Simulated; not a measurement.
Program: an electronic-structure code.

The input (input.yaml):

```yaml
crystal:
  periodic: [false, false, false]
  atoms:
    - { symbol: Zr, position_ang: [0.072673, -0.07191, 0.142647] }
    - { symbol: Cl, position_ang: [-0.266069, 0.439347, 2.453567] }
    - { symbol: Cl, position_ang: [2.227967, 0.362211, -0.797237] }
    - { symbol: F, position_ang: [-0.861575, 1.421064, -0.610374] }
    - { symbol: Cl, position_ang: [-1.240732, -1.821444, -0.822322] }
    - { symbol: "N", position_ang: [1.284174, -2.008298, 1.118068] }
    - { symbol: H, position_ang: [0.892152, -2.907211, 0.801161] }
    - { symbol: H, position_ang: [2.281633, -2.008127, 0.858746] }
    - { symbol: H, position_ang: [1.242076, -2.009132, 2.147843] }
basis:
  gaussian: { orbitals: def2-SVP }
hamiltonian:
  xc: blyp
  dispersion: d4
neb:
  order_check: false
  images: 1
  f_tol: 0.05
  max_iterations: 8
  climbing: false
  final_atoms:
    - { symbol: Zr, position_ang: [0.072673, -0.07191, 0.142647] }
    - { symbol: Cl, position_ang: [-0.266069, 0.439347, 2.453567] }
    - { symbol: Cl, position_ang: [2.227967, 0.362211, -0.797237] }
    - { symbol: F, position_ang: [-0.861575, 1.421064, -0.610374] }
    - { symbol: Cl, position_ang: [-1.240732, -1.821444, -0.822322] }
    - { symbol: "N", position_ang: [1.284174, -2.008298, 1.118068] }
    - { symbol: H, position_ang: [0.892152, -2.907211, 0.801161] }
    - { symbol: H, position_ang: [2.281633, -2.008127, 0.858746] }
    - { symbol: H, position_ang: [1.242076, -2.009132, 2.147843] }
  initial_path: idpp
```

Command:

```bash
$ dft run input.yaml --threads 4 --pin off --max-ram 5120MiB --backend cpu --events-out ev --progress --plain --runs-dir out
```

Question: Does this input run?

Answer: The input was rejected before any iteration.

```
Error: invalid value for `neb.final_atoms`: is identical to crystal.atoms — the two endpoints must differ for a path to exist
```

Run time: the BLYP-D4/def2-SVP path search behind this (9 atoms in its input) lasted 0.03 s of wall time on 4 threads of Arm Neoverse V1. The host was shared, so the time is rough. The program was a development build.
